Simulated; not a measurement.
## Nudged elastic band run: C5H15Al

input.yaml

```yaml
crystal:
  periodic: [false, false, false]
  atoms:
    - { symbol: Al, position_ang: [-0.063369, 0.319166, 0.115931] }
    - { symbol: C, position_ang: [-0.159328, 0.609248, 2.076765] }
    - { symbol: H, position_ang: [-1.081134, 0.202265, 2.52891] }
    - { symbol: H, position_ang: [0.703065, 0.171761, 2.611533] }
    - { symbol: H, position_ang: [-0.147257, 1.692618, 2.30744] }
    - { symbol: C, position_ang: [1.689484, 0.359246, -0.83097] }
    - { symbol: H, position_ang: [1.730892, -0.505874, -1.525607] }
    - { symbol: H, position_ang: [1.683445, 1.241266, -1.507267] }
    - { symbol: C, position_ang: [2.954976, 0.390433, 0.048782] }
    - { symbol: H, position_ang: [3.885468, 0.428138, -0.549281] }
    - { symbol: H, position_ang: [2.96524, 1.269332, 0.719249] }
    - { symbol: H, position_ang: [3.024794, -0.502741, 0.696982] }
    - { symbol: C, position_ang: [-1.746764, 0.120159, -0.931614] }
    - { symbol: H, position_ang: [-2.382365, -0.638881, -0.430976] }
    - { symbol: H, position_ang: [-2.319734, 1.065066, -0.818243] }
    - { symbol: C, position_ang: [-1.601165, -0.21933, -2.427831] }
    - { symbol: H, position_ang: [-2.577855, -0.287705, -2.943822] }
    - { symbol: H, position_ang: [-1.005246, 0.541046, -2.963956] }
    - { symbol: H, position_ang: [-1.089137, -1.186891, -2.579646] }
    - { symbol: H, position_ang: [0.245499, -2.597223, 0.298081] }
    - { symbol: H, position_ang: [0.183591, -2.387999, 1.01844] }
basis:
  gaussian: { orbitals: "6-31G*" }
hamiltonian:
  xc: pbe
neb:
  order_check: false
  images: 6
  f_tol: 0.03
  max_iterations: 60
  climbing: false
  final_atoms:
    - { symbol: Al, position_ang: [0.26279988, -0.95821879, -0.50090313] }
    - { symbol: C, position_ang: [-0.18088091, -0.3756069, 2.47344053] }
    - { symbol: H, position_ang: [-1.1579308, 0.12520296, 2.41317549] }
    - { symbol: H, position_ang: [0.1234108, -0.48386443, 3.52581018] }
    - { symbol: H, position_ang: [0.5804435, 0.23439919, 1.95765229] }
    - { symbol: C, position_ang: [2.14743618, -0.32669636, -0.57706627] }
    - { symbol: H, position_ang: [2.73992551, -0.87133871, 0.18526588] }
    - { symbol: H, position_ang: [2.55469041, -0.69077642, -1.54523572] }
    - { symbol: C, position_ang: [2.38948728, 1.1907199, -0.45896364] }
    - { symbol: H, position_ang: [3.45750908, 1.45657595, -0.5731631] }
    - { symbol: H, position_ang: [1.82898413, 1.75588816, -1.22539847] }
    - { symbol: H, position_ang: [2.06619111, 1.58320849, 0.52336254] }
    - { symbol: C, position_ang: [-1.29081535, 0.19472548, -0.96598727] }
    - { symbol: H, position_ang: [-2.14995424, -0.06374381, -0.31685505] }
    - { symbol: H, position_ang: [-1.06396825, 1.25861386, -0.76253139] }
    - { symbol: C, position_ang: [-1.70771666, 0.02947753, -2.44657966] }
    - { symbol: H, position_ang: [-2.59022763, 0.6459527, -2.70261977] }
    - { symbol: H, position_ang: [-0.90012605, 0.32922167, -3.13981072] }
    - { symbol: H, position_ang: [-1.96958719, -1.01738107, -2.68668386] }
    - { symbol: H, position_ang: [0.00946787, -2.54467559, -0.30209232] }
    - { symbol: H, position_ang: [-0.25603867, -1.38858379, 2.03808348] }
  initial_path:
    images:
      - { positions_ang: [[-0.063369, 0.319166, 0.115931], [-0.159328, 0.609248, 2.076765], [-1.081134, 0.202265, 2.52891], [0.703065, 0.171761, 2.611533], [-0.147257, 1.692618, 2.30744], [1.689484, 0.359246, -0.83097], [1.730892, -0.505874, -1.525607], [1.683445, 1.241266, -1.507267], [2.954976, 0.390433, 0.048782], [3.885468, 0.428138, -0.549281], [2.96524, 1.269332, 0.719249], [3.024794, -0.502741, 0.696982], [-1.746764, 0.120159, -0.931614], [-2.382365, -0.638881, -0.430976], [-2.319734, 1.065066, -0.818243], [-1.601165, -0.21933, -2.427831], [-2.577855, -0.287705, -2.943822], [-1.005246, 0.541046, -2.963956], [-1.089137, -1.186891, -2.579646], [0.245499, -2.597223, 0.298081], [0.183591, -2.387999, 1.01844]] }
      - { positions_ang: [[-0.04568223, 0.23079121, 0.08239137], [-0.11815888, 0.45692105, 2.14556223], [-1.06391991, 0.08453927, 2.57505235], [0.71390578, -0.05838172, 2.64051856], [-0.04016322, 1.52431695, 2.40825783], [1.69540633, 0.24524382, -0.87220577], [1.815617, -0.67404249, -1.40787737], [1.65560772, 1.01284709, -1.63879241], [2.9016992, 0.48078084, -0.01643838], [3.82795795, 0.32971888, -0.42238154], [2.97856474, 1.38133592, 0.31637089], [2.84158201, -0.09599146, 0.73762758], [-1.733817, 0.08674648, -0.95023346], [-2.35164275, -0.71726653, -0.52061385], [-2.31300096, 1.01756656, -0.79027906], [-1.54812515, -0.14904552, -2.44544775], [-2.5077489, -0.27902808, -2.97326132], [-1.03275753, 0.68582656, -2.91442933], [-0.95042547, -1.04589122, -2.62049227], [0.09951125, -2.34617227, 0.39380103], [0.06869, -2.08771535, 1.18577068]] }
      - { positions_ang: [[-0.02799546, 0.14241642, 0.04885174], [-0.07698976, 0.30459409, 2.21435947], [-1.04670582, -0.03318645, 2.6211947], [0.72474655, -0.28852444, 2.66950412], [0.06693056, 1.35601589, 2.50907566], [1.70132867, 0.13124165, -0.91344155], [1.900342, -0.84221098, -1.29014773], [1.62777044, 0.78442818, -1.77031781], [2.8484224, 0.57112867, -0.08165876], [3.77044791, 0.23129975, -0.29548208], [2.99188947, 1.49333985, -0.08650722], [2.65837003, 0.31075807, 0.77827316], [-1.72087, 0.05333397, -0.96885292], [-2.3209205, -0.79565206, -0.61025171], [-2.30626791, 0.97006711, -0.76231512], [-1.49508529, -0.07876104, -2.46306451], [-2.4376428, -0.27035115, -3.00270065], [-1.06026906, 0.83060713, -2.86490267], [-0.81171394, -0.90489145, -2.66133854], [-0.0464765, -2.09512153, 0.48952105], [-0.046211, -1.78743169, 1.35310136]] }
      - { positions_ang: [[-0.01030869, 0.05404163, 0.01531211], [-0.03582064, 0.15226714, 2.2831567], [-1.02949173, -0.15091218, 2.66733705], [0.73558733, -0.51866716, 2.69848968], [0.17402435, 1.18771484, 2.60989349], [1.707251, 0.01723947, -0.95467732], [1.985067, -1.01037946, -1.1724181], [1.59993316, 0.55600926, -1.90184322], [2.79514561, 0.66147651, -0.14687915], [3.71293786, 0.13288063, -0.16858261], [3.00521421, 1.60534377, -0.48938533], [2.47515804, 0.71750761, 0.81891873], [-1.70792299, 0.01992145, -0.98747238], [-2.29019825, -0.87403759, -0.69988956], [-2.29953487, 0.92256767, -0.73435119], [-1.44204544, -0.00847655, -2.48068126], [-2.3675367, -0.26167423, -3.03213997], [-1.0877806, 0.97538769, -2.815376], [-0.67300241, -0.76389167, -2.70218481], [-0.19246425, -1.8440708, 0.58524108], [-0.161112, -1.48714804, 1.52043204]] }
      - { positions_ang: [[0.03628687, -0.12844191, -0.07280705], [-0.03889962, 0.01157358, 2.33982463], [-1.0404627, -0.16192104, 2.65080355], [0.65277958, -0.61232793, 2.82910071], [0.27798156, 0.97939786, 2.55992382], [1.77267274, -0.08075229, -0.91840536], [2.12921465, -1.06258871, -0.92800768], [1.72439679, 0.2800032, -1.90726732], [2.7143615, 0.77580321, -0.21941424], [3.65180087, 0.27980033, -0.17199434], [2.84289194, 1.6748518, -0.76719211], [2.33821477, 1.01550039, 0.79411595], [-1.64278747, 0.03057381, -0.99238285], [-2.25699671, -0.79187514, -0.68358657], [-2.12013976, 0.95021736, -0.72639238], [-1.4572671, 0.02706738, -2.48335964], [-2.36930422, -0.12829456, -2.99768251], [-1.07276346, 0.94512707, -2.8404981], [-0.79878101, -0.73967597, -2.71747594], [-0.22618299, -1.83656402, 0.49950203], [-0.22391623, -1.34437444, 1.6660954]] }
      - { positions_ang: [[0.1117912, -0.4050342, -0.21550574], [-0.08622672, -0.11748658, 2.38436327], [-1.07961874, -0.06621304, 2.5715942], [0.47632332, -0.56950676, 3.0613372], [0.37880221, 0.73106497, 2.35916664], [1.89759389, -0.16273365, -0.80462566], [2.33278493, -0.99883871, -0.5569165], [2.00116133, -0.04359, -1.78659012], [2.6060701, 0.91410877, -0.29926404], [3.58703694, 0.67205887, -0.30571726], [2.50492267, 1.70186392, -0.91992757], [2.24754021, 1.20473643, 0.70386482], [-1.52546343, 0.08529103, -0.98358432], [-2.22131588, -0.5491647, -0.56134273], [-1.76808259, 1.05301619, -0.73843872], [-1.54075029, 0.02787076, -2.47109965], [-2.44294536, 0.12978786, -2.89932827], [-1.01521766, 0.73982527, -2.94026898], [-1.18904973, -0.83224433, -2.70721191], [-0.1476327, -2.07260121, 0.23230392], [-0.23462371, -1.35911089, 1.79009142]] }
      - { positions_ang: [[0.18729554, -0.6816265, -0.35820443], [-0.13355382, -0.24654674, 2.4289019], [-1.11877477, 0.02949496, 2.49238484], [0.29986706, -0.5266856, 3.29357369], [0.47962285, 0.48273208, 2.15840947], [2.02251504, -0.244715, -0.69084597], [2.53635522, -0.93508871, -0.18582531], [2.27792587, -0.36718321, -1.66591292], [2.49777869, 1.05241433, -0.37911384], [3.52227301, 1.06431741, -0.43944018], [2.1669534, 1.72887604, -1.07266302], [2.15686566, 1.39397246, 0.61361368], [-1.40813939, 0.14000825, -0.97478579], [-2.18563506, -0.30645425, -0.43909889], [-1.41602542, 1.15581502, -0.75048506], [-1.62423348, 0.02867414, -2.45883965], [-2.5165865, 0.38787028, -2.80097402], [-0.95767186, 0.53452347, -3.04003985], [-1.57931846, -0.9248127, -2.69694789], [-0.06908242, -2.3086384, -0.0348942], [-0.24533119, -1.37384734, 1.91408745]] }
      - { positions_ang: [[0.26279988, -0.95821879, -0.50090313], [-0.18088091, -0.3756069, 2.47344053], [-1.1579308, 0.12520296, 2.41317549], [0.1234108, -0.48386443, 3.52581018], [0.5804435, 0.23439919, 1.95765229], [2.14743618, -0.32669636, -0.57706627], [2.73992551, -0.87133871, 0.18526588], [2.55469041, -0.69077642, -1.54523572], [2.38948728, 1.1907199, -0.45896364], [3.45750908, 1.45657595, -0.5731631], [1.82898413, 1.75588816, -1.22539847], [2.06619111, 1.58320849, 0.52336254], [-1.29081535, 0.19472548, -0.96598727], [-2.14995424, -0.06374381, -0.31685505], [-1.06396825, 1.25861386, -0.76253139], [-1.70771666, 0.02947753, -2.44657966], [-2.59022763, 0.6459527, -2.70261977], [-0.90012605, 0.32922167, -3.13981072], [-1.96958719, -1.01738107, -2.68668386], [0.00946787, -2.54467559, -0.30209232], [-0.25603867, -1.38858379, 2.03808348]] }
```

Launched with:

```bash
$ dft run input.yaml --threads 4 --pin off --max-ram 5120MiB --backend cpu --events-out ev --progress --plain --runs-dir out
```

Output, in part (warnings, iteration lines, the closing report on the highest movable image, with atoms numbered from 0):

```
NEB end point (image 0): max|allowed force component| = 2.378e-2 eV/Å (the criterion of neb.relax_end_points is 1.000e-2)
NEB end point (image 7): max|allowed force component| = 1.240e-2 eV/Å (the criterion of neb.relax_end_points is 1.000e-2)
NEB iter   1: max|band force component| = 9.911e0 eV/Å  barrier→ = 5.5714 eV  barrier← = 5.9527 eV  Δτ_max = 0.2000 Å  (233 SCF iters)
NEB iter   2: max|band force component| = 2.955e0 eV/Å  barrier→ = 1.5822 eV  barrier← = 1.9635 eV  Δτ_max = 0.2000 Å  (183 SCF iters)
NEB iter   3: max|band force component| = 1.991e0 eV/Å  barrier→ = 1.2852 eV  barrier← = 1.6666 eV  Δτ_max = 0.2000 Å  (166 SCF iters)
NEB iter   4: max|band force component| = 3.452e-1 eV/Å  barrier→ = 1.0441 eV  barrier← = 1.4254 eV  Δτ_max = 0.2000 Å  (165 SCF iters)
NEB iter   5: max|band force component| = 4.699e-1 eV/Å  barrier→ = 0.9713 eV  barrier← = 1.3526 eV  Δτ_max = 0.1007 Å  (164 SCF iters)
NEB iter   6: max|band force component| = 7.696e-1 eV/Å  barrier→ = 0.8658 eV  barrier← = 1.2471 eV  Δτ_max = 0.0503 Å  (164 SCF iters)
NEB iter   7: max|band force component| = 3.754e-1 eV/Å  barrier→ = 0.7995 eV  barrier← = 1.1808 eV  Δτ_max = 0.0984 Å  (170 SCF iters)
NEB iter   8: max|band force component| = 5.324e-1 eV/Å  barrier→ = 0.5877 eV  barrier← = 0.9691 eV  Δτ_max = 0.0488 Å  (168 SCF iters)
NEB iter   9: max|band force component| = 4.781e-1 eV/Å  barrier→ = 0.4321 eV  barrier← = 0.8134 eV  Δτ_max = 0.0488 Å  (162 SCF iters)
NEB iter  10: max|band force component| = 3.868e-1 eV/Å  barrier→ = 0.2862 eV  barrier← = 0.6675 eV  Δτ_max = 0.0972 Å  (171 SCF iters)
NEB iter  11: max|band force component| = 2.661e-1 eV/Å  barrier→ = 0.1971 eV  barrier← = 0.5784 eV  Δτ_max = 0.0972 Å  (168 SCF iters)
NEB iter  12: max|band force component| = 2.084e-1 eV/Å  barrier→ = 0.2194 eV  barrier← = 0.6007 eV  Δτ_max = 0.0531 Å  (168 SCF iters)
NEB iter  13: max|band force component| = 5.860e-2 eV/Å  barrier→ = 0.2120 eV  barrier← = 0.5933 eV  Δτ_max = 0.0770 Å  (169 SCF iters)
NEB iter  14: max|band force component| = 1.220e-1 eV/Å  barrier→ = 0.2022 eV  barrier← = 0.5836 eV  Δτ_max = 0.0387 Å  (166 SCF iters)
NEB iter  15: max|band force component| = 6.221e-2 eV/Å  barrier→ = 0.1939 eV  barrier← = 0.5753 eV  Δτ_max = 0.0387 Å  (171 SCF iters)
NEB iter  16: max|band force component| = 1.908e-2 eV/Å  barrier→ = 0.1888 eV  barrier← = 0.5701 eV  Δτ_max = 0.0000 Å  (354 SCF iters)
Total energy: -12013.64419452 eV, -441.4932810082 hartree
Atom 0 at     0.000249    -0.528301    -0.178310 Å, force    -0.035340    -0.572479    -0.434071 eV/Å
Atom 1 at    -0.142144    -0.211803     2.252743 Å, force    -0.066055    -0.394519     0.171040 eV/Å
Atom 2 at    -1.095996    -0.262439     2.791125 Å, force    -0.043317    -0.017629     0.284351 eV/Å
Atom 3 at     0.713748    -0.441482     2.898341 Å, force     0.004964    -0.034706     0.267081 eV/Å
Atom 4 at    -0.022689     0.845746     1.937485 Å, force    -0.001982    -0.428364    -0.520800 eV/Å
Atom 5 at     1.879464    -0.175644    -0.689995 Å, force     0.051402    -0.015257    -0.021565 eV/Å
Atom 6 at     2.357822    -1.159381    -0.514933 Å, force     0.077883     0.005852    -0.028827 eV/Å
Atom 7 at     1.808668    -0.095819    -1.796398 Å, force     0.082207     0.007246    -0.018797 eV/Å
Atom 8 at     2.797826     0.936710    -0.161118 Å, force    -0.007299     0.034006     0.012212 eV/Å
Atom 9 at     3.804637     0.879129    -0.617794 Å, force    -0.006476     0.036902     0.021905 eV/Å
Atom 10 at     2.407072     1.947219    -0.375008 Å, force    -0.048989    -0.002300     0.001408 eV/Å
Atom 11 at     2.942159     0.868675     0.932225 Å, force    -0.027998     0.000631     0.009944 eV/Å
Atom 12 at    -1.666914     0.215379    -0.934979 Å, force    -0.030769     0.029050    -0.006251 eV/Å
Atom 13 at    -2.490387    -0.405230    -0.531802 Å, force    -0.038964     0.043524    -0.021817 eV/Å
Atom 14 at    -1.936716     1.266154    -0.734206 Å, force     0.065620     0.040808     0.006566 eV/Å
Atom 15 at    -1.539687    -0.025255    -2.458454 Å, force    -0.028510     0.016761    -0.018440 eV/Å
Atom 16 at    -2.491122     0.136631    -2.997841 Å, force    -0.025322     0.017988    -0.018105 eV/Å
Atom 17 at    -0.788625     0.647231    -2.911449 Å, force    -0.017592     0.000391    -0.016395 eV/Å
Atom 18 at    -1.221247    -1.061918    -2.689085 Å, force    -0.039205     0.017896    -0.009804 eV/Å
Atom 19 at    -0.218832    -2.149466     0.140917 Å, force     0.053940     0.185631    -0.330653 eV/Å
Atom 20 at    -0.204186    -1.143035     1.551435 Å, force     0.081803     1.028568     0.671019 eV/Å
Dipole moment:    -0.009559     0.260287     0.368647 e Å
```

The run converged. No image climbed, so the highest image needn't sit at the top of the path. The orbitals stay closed-shell, which can raise the energy where a bond breaks towards radicals; this wasn't checked here.

Final band (atoms are numbered from 1 in the order of the input):

```csv
image,path coordinate (Å),energy (kcal/mol),Al1–C2 (Å),H20–H21 (Å),Al1–H20 (Å)
0,0.00,0.0,1.98,0.75,2.94
1,1.31,0.1,1.98,0.75,3.09
2,2.63,0.3,1.98,0.75,3.03
3,3.94,3.3,2.00,0.77,2.24
4,5.26,4.4,2.46,1.73,1.67
5,6.57,-7.3,2.93,2.34,1.62
6,7.89,-8.5,3.06,2.56,1.62
7,9.20,-8.8,3.06,2.62,1.62
```

Run time: 3.3 min on 4 threads of Arm Neoverse V2, on a shared host, peak memory 0.2 GiB.
